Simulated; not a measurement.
Program: an electronic-structure code.

Input file:

```yaml
crystal:
  lattice:
    - [7.5, 0.0, 0.0]
    - [-3.75, 6.495191, 0.0]
    - [0.0, 0.0, 13.9]
  atoms:
    - { symbol: Pt, position: [-0.005742, -0.002579, 0.17926651] }
    - { symbol: Se, position: [0.32445156, 0.16250675, 0.26838712] }
    - { symbol: Se, position: [0.15163314, 0.33238315, 0.09088588] }
    - { symbol: Pt, position: [-0.03991725, 0.48034652, 0.17378136] }
    - { symbol: Se, position: [0.43314764, 0.71683099, 0.2936437] }
    - { symbol: Se, position: [0.15163782, 0.81983975, 0.09091651] }
    - { symbol: Pt, position: [0.49091725, -0.00602345, 0.1776827] }
    - { symbol: Se, position: [0.82118228, 0.15698778, 0.26937708] }
    - { symbol: Se, position: [0.62065035, 0.31055408, 0.07497903], spin: 0.07 }
    - { symbol: Pt, position: [0.49088295, 0.49748341, 0.17764263] }
    - { symbol: Se, position: [0.82104518, 0.66469127, 0.26938431] }
    - { symbol: Se, position: [0.66153935, 0.83107851, 0.08684876] }
    - { symbol: P, position: [0.09769423, 0.54914024, 0.32418251], spin: 0.07 }
magnetization:
  spin_polarized: true
basis:
  ecutwfc: 420.0
kpoints:
  mp_grid: { grid: [2, 2, 1] }
hamiltonian:
  xc: lda
scf:
  occupations: { method: gaussian, width: 0.02 }
  lower_state_search: "off"
  max_iter: 86
neb:
  images: 3
  f_tol: 0.05
  max_iterations: 8
  order_check: false
  final_atoms:
    - { symbol: Pt, position: [-0.005742, -0.002579, 0.17926651] }
    - { symbol: Se, position: [0.32445156, 0.16250675, 0.26838712] }
    - { symbol: Se, position: [0.15163314, 0.33238315, 0.09088588] }
    - { symbol: Pt, position: [-0.03991725, 0.48034652, 0.17378136] }
    - { symbol: Se, position: [0.43314764, 0.71683099, 0.2936437] }
    - { symbol: Se, position: [0.15163782, 0.81983975, 0.09091651] }
    - { symbol: Pt, position: [0.49091725, -0.00602345, 0.1776827] }
    - { symbol: Se, position: [0.82118228, 0.15698778, 0.26937708] }
    - { symbol: Se, position: [0.62065035, 0.31055408, 0.07497903] }
    - { symbol: Pt, position: [0.49088295, 0.49748341, 0.17764263] }
    - { symbol: Se, position: [0.82104518, 0.66469127, 0.26938431] }
    - { symbol: Se, position: [0.66153935, 0.83107851, 0.08684876] }
    - { symbol: P, position: [0.09769423, 0.54914024, 0.32418251] }
```

Command:

```bash
$ dft run input.yaml --threads 4 --pin off --max-ram 10240MiB --backend cpu --events-out ev --progress --plain --runs-dir out
```

Task: What happens when this is run?

Result: The input was rejected before any iteration.

```
Error: invalid value for `neb.final_atoms`: is identical to crystal.atoms — the two endpoints must differ for a path to exist
```

Cost: the LDA path search behind this (13 atoms in its input) lasted 0.02 s of wall time on 4 threads of Intel Xeon 6975P-C (Granite Rapids). The host was shared, so the time is rough. The program was a development build.
